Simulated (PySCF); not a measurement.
Atom-mapped SMILES (the numbers label the heavy atoms): `[OH:1][B:2]([OH:3])[c:4]1[cH:5][cH:6][c:7]([Br:8])[cH:9][cH:10]1` (H(Xn): hydrogen on atom n).

[PySCF 2.14: PBE0-D3(BJ)/def2-SVP structure; GIAO PBE0/pcSseg-1 shieldings; one computed conformer; equivalent nuclei averaged; non-relativistic; no solvent model]

δ = σ(ref) − σ, references computed at the same level: TMS for 13C (σref 184.41), 1H (σref 31.27); 17O (σref 334.56) against H2O; 11B (σref 100.73) vs BF3·OEt2; 79Br (σref 2584.45) vs HBr.

```csv
atoms,nucleus,count,δ (ppm)
H(O1)/H(O3),1H,2,3.01
Br8,79Br,1,572
O1/O3,17O,2,113.4
H(C6)/H(C9),1H,2,7.56
H(C5)/H(C10),1H,2,8.08
B2,11B,1,?
C6/C9,13C,2,?
C5/C10,13C,2,142.5
C4,13C,1,133.4
C7,13C,1,?
```

Fill in the missing shifts.

Results:


- C7: 146.9 ppm, aromatic carbon bearing bromine
- C6/C9: 136.8 ppm, aromatic CH; the aromatic region
- B2: 26.1 ppm, boron bonded to C, 2 O

The calculation has no spin–orbit term, so carbons bonded to Br come out too deshielded (the heavy-atom effect is absent). The OH or NH signal is concentration- and solvent-dependent in practice; the value given is the gas-phase one. A carbon bonded to boron is broadened by the quadrupolar boron nucleus and is often missing from a measured spectrum. Shifts are as computed. Against solution values, carbons near 30 ppm lie about +2 ppm off and those near 130 ppm about +5 ppm; carbons on Br a further +13 ppm. Of 1211 compounds with measured shifts, 218 miss one by over three times the rms of a fit or turn the order of signals round; such compounds aren't used in these exercises. Experimental scales use liquid or dissolved standards, which lie at an offset from isolated H2O (liquid H2O: subtract about 36 ppm).

The PBE0/pcSseg-1 NMR shielding run behind this (16 atoms in its input) needed 22 s of wall time on one thread of AMD EPYC 9R45, with a peak memory of 1.2 GiB. The host was shared with other jobs, which can slow a run.
